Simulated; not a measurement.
Input (MP2/def2-TZVP):

Input:
```yaml
crystal:
  periodic: [false, false, false]
  atoms:
    - {symbol: Al, position_ang: [0.00000000, 0.00000000, 0.00000000]}
    - {symbol: O, position_ang: [0.00000000, 0.00000000, 1.64976943]}
    - {symbol: O, position_ang: [-0.00000000, -0.00000000, -1.64976943]}
basis:
  gaussian:
    orbitals: def2-TZVP
magnetization: {spin_polarized: true, initial_magnetization: 1}
correlation: {method: mp2, electrons: outside_noble_gas}
relax: {f_tol: 0.003, max_steps: 100}
```

Output:

```
Functional definition: HF
these checks for a lower state are left out or cut short: cluster_reference
integrals: 0.05 GiB planned
684 factors; integrals over basis functions are off by at most 3.3e-4 eV
mean field: 0.23 GiB planned
mean field evaluation 1: about -10652.2031 eV, gradient 3.2e1 eV
mean field evaluation 2: about -10652.2043 eV, gradient 3.2e1 eV
mean field evaluation 4: about -10657.0318 eV, gradient 3.3e0 eV
mean field evaluation 8: about -10657.4622 eV, gradient 1.7e-1 eV
mean field evaluation 16: about -10657.4631 eV, gradient 2.4e-3 eV
mean field evaluation 32: about -10657.5932 eV, gradient 5.5e-3 eV
mean field evaluation 64: about -10656.5051 eV, gradient 1.2e0 eV
mean field evaluation 96: about -10655.6350 eV, gradient 8.0e0 eV
mean field evaluation 128: about -10656.5020 eV, gradient 4.2e-3 eV
mean field evaluation 160: about -10656.7838 eV, gradient 1.9e-1 eV
mean field evaluation 192: about -10657.7284 eV, gradient 3.1e-2 eV
mean field -10657.73108733 eV, -391.6643933899 hartree, gradient 2.9e-6 eV, S^2 0.757055; 16 other end points of the search recorded, 0 dependent functions left out
7 core orbitals not correlated
reference -10657.73108733 eV, -391.6643933899 hartree; 8, 7 occupied and 84, 85 virtual orbitals, 684 factors
densities: 0.24 GiB planned
second order -13.75406875 eV of doubles, -0.00000000 eV of singles
the calculation of the forces begins
WARN: the results are in doubt because the forces break the atoms' symmetry
relax step   1: F+E_penalty+E_count = -10671.48515608 eV  Δ(F+E_penalty+E_count) = +0.000e0 eV  max|allowed force component| = 3.945e0 eV/Å  Δτ_max = 0.0000 Å  (815 SCF iters, accepted)
these checks for a lower state are left out or cut short: starts, cluster_reference, orbital_swaps, neighbouring_geometries, increment
integrals: 0.05 GiB planned
684 factors; integrals over basis functions are off by at most 3.4e-4 eV
mean field: 0.23 GiB planned
mean field -10657.83244278 eV, -391.6681181339 hartree, gradient 1.7e-6 eV, S^2 0.757199; 0 other end points of the search recorded, 0 dependent functions left out
7 core orbitals not correlated
reference -10657.83244278 eV, -391.6681181339 hartree; 8, 7 occupied and 84, 85 virtual orbitals, 684 factors
densities: 0.24 GiB planned
second order -13.74789096 eV of doubles, -0.00000000 eV of singles
the calculation of the forces begins
relax step   2: F+E_penalty+E_count = -10671.58033374 eV  Δ(F+E_penalty+E_count) = -9.518e-2 eV  max|allowed force component| = 2.075e0 eV/Å  Δτ_max = 0.0205 Å  (56 SCF iters, accepted)
these checks for a lower state are left out or cut short: starts, cluster_reference, orbital_swaps, neighbouring_geometries, increment
integrals: 0.05 GiB planned
684 factors; integrals over basis functions are off by at most 3.4e-4 eV
mean field: 0.23 GiB planned
mean field -10657.87788267 eV, -391.6697880191 hartree, gradient 1.6e-6 eV, S^2 0.757597; 0 other end points of the search recorded, 0 dependent functions left out
7 core orbitals not correlated
reference -10657.87788267 eV, -391.6697880191 hartree; 8, 7 occupied and 84, 85 virtual orbitals, 684 factors
densities: 0.24 GiB planned
second order -13.74440981 eV of doubles, -0.00000000 eV of singles
the calculation of the forces begins
relax step   3: F+E_penalty+E_count = -10671.62229248 eV  Δ(F+E_penalty+E_count) = -4.196e-2 eV  max|allowed force component| = 1.940e-1 eV/Å  Δτ_max = 0.0250 Å  (55 SCF iters, accepted)
these checks for a lower state are left out or cut short: starts, cluster_reference, orbital_swaps, neighbouring_geometries, increment
integrals: 0.05 GiB planned
684 factors; integrals over basis functions are off by at most 3.5e-4 eV
mean field: 0.23 GiB planned
mean field evaluation 224: about -10657.8702 eV, gradient 1.7e-6 eV
mean field -10657.87015752 eV, -391.6695041250 hartree, gradient 1.7e-6 eV, S^2 0.757696; 0 other end points of the search recorded, 0 dependent functions left out
7 core orbitals not correlated
reference -10657.87015752 eV, -391.6695041250 hartree; 8, 7 occupied and 84, 85 virtual orbitals, 684 factors
densities: 0.24 GiB planned
second order -13.75290241 eV of doubles, -0.00000000 eV of singles
the calculation of the forces begins
relax step   4: F+E_penalty+E_count = -10671.62305993 eV  Δ(F+E_penalty+E_count) = -7.675e-4 eV  max|allowed force component| = 1.158e-2 eV/Å  Δτ_max = 0.0053 Å  (52 SCF iters, accepted)
these checks for a lower state are left out or cut short: starts, cluster_reference, orbital_swaps, neighbouring_geometries, increment
integrals: 0.05 GiB planned
684 factors; integrals over basis functions are off by at most 3.5e-4 eV
mean field: 0.23 GiB planned
mean field -10657.87009069 eV, -391.6695016691 hartree, gradient 4.1e-6 eV, S^2 0.757700; 0 other end points of the search recorded, 0 dependent functions left out
7 core orbitals not correlated
reference -10657.87009069 eV, -391.6695016691 hartree; 8, 7 occupied and 84, 85 virtual orbitals, 684 factors
densities: 0.24 GiB planned
second order -13.75297086 eV of doubles, -0.00000000 eV of singles
the calculation of the forces begins
relax step   5: F+E_penalty+E_count = -10671.62306156 eV  Δ(F+E_penalty+E_count) = -1.627e-6 eV  max|allowed force component| = 2.103e-4 eV/Å  Δτ_max = 0.0002 Å  (35 SCF iters, accepted)
these checks for a lower state are left out or cut short: cluster_reference
integrals: 0.05 GiB planned
684 factors; integrals over basis functions are off by at most 3.5e-4 eV
mean field: 0.23 GiB planned
mean field evaluation 256: about -10657.8701 eV, gradient 1.2e-5 eV
mean field evaluation 288: about -10655.3986 eV, gradient 9.0e0 eV
mean field evaluation 320: about -10656.5023 eV, gradient 6.8e-1 eV
mean field evaluation 352: about -10655.6225 eV, gradient 6.6e0 eV
mean field evaluation 384: about -10656.5298 eV, gradient 2.0e-5 eV
mean field evaluation 416: about -10654.1734 eV, gradient 2.1e0 eV
mean field evaluation 448: about -10652.1510 eV, gradient 3.7e1 eV
mean field -10657.87009069 eV, -391.6695016691 hartree, gradient 4.1e-6 eV, S^2 0.757700; 17 other end points of the search recorded, 0 dependent functions left out
7 core orbitals not correlated
reference -10657.87009069 eV, -391.6695016691 hartree; 8, 7 occupied and 84, 85 virtual orbitals, 684 factors
densities: 0.24 GiB planned
second order -13.75297086 eV of doubles, -0.00000000 eV of singles
the calculation of the forces begins
Total energy: -10671.62306156 eV, -392.1749140262 hartree
Atom 0 at    -0.000000    -0.000000    -0.041090 Å, force     0.000000     0.000000     0.000187 eV/Å
Atom 1 at     0.000000     0.000000     1.700742 Å, force    -0.000000    -0.000000     0.000024 eV/Å
Atom 2 at     0.000000     0.000000    -1.659652 Å, force     0.000000    -0.000000    -0.000210 eV/Å
Dipole moment:    -0.000000     0.000000     0.634669 e Å
Checks for a lower state left out: cluster_reference
```

The unrestricted Hartree–Fock reference of this OAlO doublet breaks the inversion symmetry of the starting geometry, localising the π hole on one oxygen. The unequal Al–O bonds and the nonzero dipole come from MP2 on that symmetry-broken reference and are not evidence that the molecule itself is asymmetric.
